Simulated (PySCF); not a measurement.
Compound: C₂H₄BNO₂.
Bonds: C1–O2, O2–B3, B3–O4, B3–C5, C5–N6 (triple). Hydrogens: H7, H8, H9 on C1; H10 on O4.

Computed by this run: PBE0-D3(BJ)/def2-SVP geometry optimisation, gas phase in PySCF 2.14.0; density fitting, grid level 1; the optimiser is geomeTRIC in internal coordinates, started from a GFN2-xTB structure with every atom displaced at random (about 0.01 Å).

Step 0: E = -8385.9534 eV
```
atom  x, y, z in Å  |  force x, y, z in eV/Å
C1      1.6696   -0.4173    0.0490   -0.917   1.714  -0.422
O2      0.6024    0.5550    0.0885    0.343  -0.249  -0.003
B3     -0.7090    0.2421    0.0117    1.475  -0.043   0.112
O4     -1.0821   -1.0410   -0.1007   -1.925  -0.813  -0.114
C5     -1.6940    1.4214    0.0884   -0.354   0.105  -0.006
N6     -2.4795    2.2669    0.1537   -0.206   0.273   0.004
H7      2.3894   -0.1253    0.8107    0.271  -0.003   0.256
H8      2.1420   -0.3387   -0.9426    0.033  -0.236   0.073
H9      1.2743   -1.3950    0.2379   -0.154  -1.005   0.070
H10    -2.0622   -1.1917   -0.1246    1.434   0.258   0.032
```

Step 1: E = -8386.0029 eV
```
atom  x, y, z in Å  |  force x, y, z in eV/Å
C1      1.6726   -0.3976    0.0509   -0.053  -0.152   0.056
O2      0.6305    0.5503    0.1056    0.151  -0.023   0.059
B3     -0.6602    0.2231    0.0501   -0.322  -0.240  -0.012
O4     -1.1372   -1.0534   -0.0383    0.370   0.546  -0.159
C5     -1.7128    1.3825    0.0968    0.140   0.003   0.014
N6     -2.5503    2.1801    0.1518   -0.077   0.092  -0.031
H7      2.4509   -0.0942    0.7662   -0.020  -0.040  -0.004
H8      2.1105   -0.4007   -0.9586    0.010  -0.013  -0.015
H9      1.3202   -1.4172    0.2931    0.058   0.171  -0.033
H10    -2.0733   -0.9964   -0.2455   -0.256  -0.345   0.126
```

Question: Estimate the geometry and energy of step 2. (The exact step hangs on the optimiser's Hessian estimate; all steps are aligned on step 1, rigid shifts and turns removed.)

Answer: E = -8386.0359 eV, largest force 0.540 eV/Å
```
atom  x, y, z in Å  |  force x, y, z in eV/Å
C1      1.6496   -0.4051    0.0484   -0.036  -0.024   0.022
O2      0.6357    0.5735    0.1066    0.160   0.316   0.007
B3     -0.6628    0.2722    0.0309    0.029  -0.478   0.048
O4     -1.0550   -1.0278   -0.0694   -0.401   0.338  -0.128
C5     -1.7266    1.4220    0.0915    0.107  -0.099  -0.003
N6     -2.5704    2.2140    0.1503    0.034   0.004  -0.027
H7      2.4219   -0.1500    0.7873    0.000   0.017   0.004
H8      2.1084   -0.4007   -0.9523   -0.001   0.009  -0.001
H9      1.2600   -1.4129    0.2579    0.014   0.034  -0.007
H10    -2.0100   -1.1086   -0.1791    0.093  -0.117   0.085
```

The energy changes by -0.0330 eV. The first-order estimate −F·Δx gives -0.0760 eV and the mean of the old and new forces, exact on a quadratic surface, -0.0289 eV. The step makes an angle of 69° with the force vector and moves no atom by more than 0.145 Å.

The cost below is that of the whole optimisation. The run took 33 s wall on an Arm Neoverse V2 with one thread, shared host, and the process peaked at 0.48 GiB of memory.
